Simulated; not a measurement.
Sb3+, 48 electrons, occupied as [Kr] 4d10 5d2 (not the ground configuration).

Calculated with a radial shooting solver on a logarithmic mesh with Libxc functionals: scalar-relativistic Kohn-Sham, LDA (Slater exchange, VWN5 correlation), spin-unpolarised, spherical densities, finite nucleus; Fermi nuclear charge, rms radius 4.6802 fm.

Energy parts (eV):
part                       energy
total                 -176118.914
kinetic                184143.797
electron-nucleus      -424324.162
Hartree                 68508.447
exchange-correlation    -4446.996

Orbitals (lengths in bohr, moments of r in powers of bohr; r(max) is where P^2 peaks; r(90%) holds 90 % of the orbital's charge):
\begin{tabular}{lrrrrrr}
orbital & occ. & eigenvalue (eV) & r(max) & <r> & r(90%) & <1/r> \\ \hline
1s & 2 & -30307.33 & 0.01837 & 0.02845 & 0.0511 & 54.27 \\
2s & 2 & -4644.877 & 0.1038 & 0.1227 & 0.190 & 12.40 \\
2p & 6 & -4176.538 & 0.08306 & 0.1072 & 0.174 & 11.91 \\
3s & 2 & -940.5017 & 0.3003 & 0.3311 & 0.487 & 4.416 \\
3p & 6 & -787.7715 & 0.2937 & 0.3291 & 0.494 & 4.205 \\
3d & 10 & -553.9003 & 0.2440 & 0.3056 & 0.481 & 3.975 \\
4s & 2 & -186.0005 & 0.7220 & 0.7898 & 1.14 & 1.764 \\
4p & 6 & -139.0447 & 0.7615 & 0.8499 & 1.25 & 1.608 \\
4d & 10 & -70.5329 & 0.8443 & 1.010 & 1.55 & 1.314 \\
5d & 2 & -19.8407 & 2.766 & 3.073 & 4.45 & 0.4174 \\
\end{tabular}

The highest occupied level is 5d at -19.841 eV. The electron density at the nucleus is 2.141e+05 e/bohr^3 (large components only). Summed over all electrons, <r^2> = 41.80 bohr^2, which gives a Langevin (diamagnetic) susceptibility term of -33.1 x 10^-6 cm^3/mol.

The calculation behind this needed 0.12 s (wall time) on one thread (processor not recorded).
